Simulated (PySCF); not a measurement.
Run record: EPR job, `[CH2]([GeH2]/[CH]=[C]\C#C)[SiH3]` [radical].

Method: UKS B3LYP, def2-TZVP with a decontracted core on Ge, pcH-1 on C H Si, non-relativistic, mean-field spin-orbit, GIAO (PySCF 2.14.0). Geometry: GFN2-xTB. The command runs a driver script over a list of jobs; the input below is this job's line of settings and its coordinates in Å.

Command:
```bash
OMP_NUM_THREADS=1 python probes_run.py task.json out
```

Input:
```
{"job": {"kind": "epr", "basis": "pcH-1"}, "charge": 0, "multiplicity": 2}
C      2.884856     0.376062    -1.640906
C      2.087018    -0.412965    -1.149272
C      1.305549    -1.392688    -0.731046
C      0.381219    -2.031385    -0.091464
Ge    -0.828129    -1.226460     1.260269
C     -0.618351     0.727644     1.413075
Si    -1.231949     1.674260    -0.115974
H      3.514628     1.137389    -1.989974
H      0.213050    -3.090593    -0.252019
H     -2.248516    -1.622104     0.910265
H     -0.560974    -1.912054     2.592586
H      0.436265     0.944792     1.580966
H     -1.157768     1.067256     2.296596
H     -1.063554     3.108791     0.139009
H     -0.466753     1.278465    -1.297197
H     -2.654189     1.382535    -0.319175
```

Output:
```
UKS, coarse grid
  cycle   1  E = -2562.26737993  |g| = 1.36e+00
  cycle   2  E = -2562.19939384  |g| = 9.54e-01
  cycle   3  E = -2562.34574588  |g| = 3.89e-01
  cycle   4  E = -2562.38116400  |g| = 9.92e-02
  cycle   5  E = -2562.38585033  |g| = 2.62e-02
  cycle   6  E = -2562.38617043  |g| = 1.09e-02
  cycle   7  E = -2562.38624745  |g| = 4.96e-03
  cycle   8  E = -2562.38627256  |g| = 3.56e-03
  cycle   9  E = -2562.38629174  |g| = 1.99e-03
  cycle  10  E = -2562.38630057  |g| = 8.24e-04
UKS, final grid
  cycle   1  E = -2562.38631689  |g| = 5.96e-04
  cycle   2  E = -2562.38631734  |g| = 7.08e-04
  cycle   3  E = -2562.38631768  |g| = 3.18e-04
  cycle   4  E = -2562.38631784  |g| = 2.73e-04
  cycle   5  E = -2562.38631807  |g| = 1.22e-04
  cycle   6  E = -2562.38631809  |g| = 3.49e-05
  cycle   7  E = -2562.38631809  |g| = 1.66e-05
E = -2562.38631809 Eh   <S^2> = 0.7748 (exact 0.7500)
g shifts (ppm)      1          2          3
  rmc          -152       -152       -152
  gc             17         13         17
  oz_so        -727        554        960
  total        -863        414        825
hyperfine (MHz)  atom isotope    a_iso     a_fc   dipolar eigenvalues
    0   13C      52.22      52.30    -47.72    -29.65     77.37
    1   13C     -57.57     -57.59    -21.02     -3.34     24.35
    2   13C     101.85     101.96    -61.03    -44.41    105.43
    3   13C     -43.37     -43.36    -15.71      4.38     11.33
    4  73Ge     -48.51     -49.03     -9.38      4.63      4.75
    5   13C      -0.45      -0.46     -0.57     -0.26      0.83
    6  29Si       0.60       0.60     -0.28      0.06      0.21
    7    1H     -43.76     -43.76    -20.29     -2.32     22.60
    8    1H     133.33     133.33     -4.01     -3.53      7.54
    9    1H       9.11       9.10     -1.50     -0.33      1.83
   10    1H       5.66       5.64     -1.49     -0.39      1.88
   11    1H      -0.25      -0.26     -1.61     -0.62      2.23
   12    1H       1.50       1.51     -0.93     -0.18      1.10
   13    1H       0.49       0.49     -0.55     -0.35      0.90
   14    1H       0.01       0.01     -1.68     -0.67      2.35
   15    1H      -0.01      -0.02     -0.56     -0.35      0.92
```

rmc, gc and oz_so are the mass-correction, gauge-correction and orbital-Zeeman/spin–orbit parts of the g shift along its three principal axes; a_iso is the isotropic hyperfine coupling and a_fc its Fermi-contact part. The program numbers atoms from 0.

Problem. Get g_iso from the total shifts.

Solution. Their mean is 125 ppm; added to g_e = 2.002319 it gives 2.00244.

Problem. How far is ⟨S²⟩ from the pure-spin value?

Solution. S = 0.5 gives S(S+1) = 0.75; the run has 0.7748, 0.0248 more.

Summary of the converged run: ⟨S²⟩ 0.775; g_iso 2.0024.

The structure is a single GFN2-xTB conformer in the gas phase; no vibrational or solvent corrections. Scalar relativity, which matters for contact couplings of copper and heavier atoms, is left out.

Problem. How long does this job take on Arm Neoverse V2, one thread, shared host with 96 logical CPUs at a one-minute load of 26? And the peak memory of the process?

Solution. About 3.4 min (density and orbital grids were written too), with 1.4 GiB resident at the peak, the Python interpreter and its libraries included.
Labels such as C1 count atoms from 1, the log's own numbers from 0.
